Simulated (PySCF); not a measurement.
# A ladder of Hamiltonians for Cf(94+) (californium, charge +94)

Occupied: 1s1/2, 2s1/2. Hartree-Fock calculated with PySCF 2.14 in an uncontracted even-tempered set (18 s from 33 bohr⁻², ratio 2.3; 16 p from 40 bohr⁻², ratio 2.3), Gaussian nucleus throughout. NR is non-relativistic, sf-X2C the spin-free one-electron X2C Hamiltonian, X2C adds the bare one-electron spin-orbit term, X2C-SNSO screens it by Boettger's factors, DC is four-component Dirac-Coulomb, and the Gaunt and Breit terms are added at first order (total energies over the DC spinors, levels after relaxing the spinors in that mean field). QED terms are absent. Levels marked empty are virtual spinors of this ion.

```csv
Hamiltonian,E (hartree),E − E(DC) (hartree),CPU seconds
NR,-11850.1943,2165.3243,0.49
sf-X2C,-14004.3293,11.1893,0.29
X2C,-14004.3293,11.1893,0.29
X2C-SNSO,-14004.3293,11.1893,0.3
DC,-14015.5186,0.0000,8.5
DC+Gaunt,-13996.4227,19.0959,16
DC+Breit,-13996.8821,18.6365,130
```

| level (eV) | NR | sf-X2C | X2C | X2C-SNSO | DC | DC+Gaunt | DC+Breit |
| --- | --- | --- | --- | --- | --- | --- | --- |
| 1s1/2 | -127942.3 | -149682.1 | -149682.1 | -149682.1 | -149944.7 | -149490.0 | -149496.0 |
| 2s1/2 | -31215.4 | -38008.1 | -38008.1 | -38008.1 | -38046.5 | -37986.8 | -37993.0 |
| 2p1/2 (empty) | -30655.3 | -32929.8 | -37286.2 | -37162.5 | -37217.2 | -37110.9 | -37122.8 |
| 2p3/2 (empty) | -30655.3 | -32929.8 | -31508.9 | -31534.9 | -31542.4 | -31493.1 | -31505.4 |
| 3s1/2 (empty) | -13583.0 | -15856.4 | -15856.4 | -15856.4 | -15866.8 | -15850.6 | -15853.1 |

```csv
interval (eV),X2C,X2C-SNSO,DC,DC+Gaunt,DC+Breit
2p3/2 − 2p1/2,5777,5628,5675,5618,5617
```

Weight of the small component: 1s1/2 0.149, 2s1/2 0.0375, 2p1/2 0.0373, 2p3/2 0.0314, 3s1/2 0.0156.

Koopmans' value for the highest occupied level at DC+Breit: 37993.0 eV, against an ionisation energy of 37900 ± 400 eV (theoretical estimate listed by NIST; NIST Atomic Spectra Database, ionization energies); the former lacks relaxation, correlation, QED and recoil.

The whole ladder took 150 s of wall time on 1 thread of Intel(R) Xeon(R) Platinum 8259CL CPU @ 2.50GHz (shared host), launched as `OMP_NUM_THREADS=1 python relrun2.py TASK.json OUT` (a driver that calls PySCF for each Hamiltonian).

Dirac-Coulomb iterations, started from the X2C spinors:

```
with_ssss True, with_gaunt False, with_breit False
light speed = 137.03599967994
init E= -13730.2700836536
cycle= 1 E= -14015.5179584627  delta_E= -285  |g|= 6.66  |ddm|= 0.179
cycle= 2 E= -14015.5186213153  delta_E= -0.000663  |g|= 0.0113  |ddm|= 0.00116
cycle= 3 E= -14015.5186213244  delta_E= -9.02e-09  |g|= 2.51e-05  |ddm|= 9.36e-06
```
